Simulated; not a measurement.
A nudged elastic band was laid between two geometries of Cl2Zn + H2 (5 atoms, charge 0, multiplicity 1).

Level of theory: RKS PBE0-D4/def2-SVP.

```
movable images  : 9
climbing image  : yes
spring          : 5.0 eV/Å²
optimiser       : quadratic models (default)
start path      : through a guess of the saddle point
force threshold : 0.03 eV/Å
iteration limit : 48
end points      : relaxed
```

Initial state:

```xyz
5
Properties=species:S:1:pos:R:3
Zn 0.265 0.000 0.293
Cl 0.813 0.000 2.326
Cl -0.092 0.000 -1.781
H -2.224 0.000 0.461
H -2.048 0.000 1.205
```

Final state:

```xyz
5
Properties=species:S:1:pos:R:3
Zn -0.981 0.000 -0.552
Cl 0.190 0.000 2.034
Cl 0.878 0.000 -1.579
H -2.439 0.000 -0.068
H -0.933 0.000 2.667
```

**Question.** Which bonds break or form, and what moves?

**Answer.** Bonds broken: Zn1–Cl2, H4–H5. Bonds formed: Zn1–H4, Cl2–H5. Cl2Zn + H2 becomes ClH + ClHZn.

**Question.** Give the energies along the band, and the barrier.

**Answer.** It converged. The highest image is number 5 of 0 to 10, 1.31 eV above the first end and 0.42 eV above the last; the last end lies 0.89 eV above the first. A vibrational analysis at the climbing image gives one clearly imaginary mode, 865i cm⁻¹: a first-order saddle point. The orbitals stay closed-shell, which can raise the energy where a bond breaks towards radicals; this wasn't checked here.

```tsv
image	path coordinate (Å)	energy (eV)	Zn1–Cl2 (Å)	H4–H5 (Å)	Zn1–H4 (Å)
0	0.00	0.00	2.11	0.76	2.49
1	0.36	0.02	2.11	0.77	2.56
2	0.72	0.11	2.12	0.77	2.38
3	1.07	0.39	2.17	0.79	2.10
4	1.43	0.92	2.28	0.87	1.85
5	1.79	1.31	2.45	1.13	1.67
6	2.14	1.11	2.68	1.49	1.58
7	2.49	0.97	2.88	1.86	1.55
8	2.84	0.93	2.88	2.27	1.54
9	3.19	0.90	2.83	2.69	1.54
10	3.54	0.89	2.84	3.12	1.54
```

**Question.** What is the geometry of the highest image?

**Answer.** 
```xyz
5
Properties=species:S:1:pos:R:3
Zn -0.623 0.000 -0.126
Cl 0.202 0.000 2.182
Cl 0.373 0.000 -1.984
H -2.011 0.000 0.811
H -1.225 0.000 1.620
```

**Question.** What are the harmonic wavenumbers there?

**Answer.** 865i, 103, 220, 345, 433, 975, 997, 1379, 1675 cm⁻¹.

The run took 4.6 min on 1 thread of Arm Neoverse V1, with other jobs on the host, peak memory 0.18 GiB.
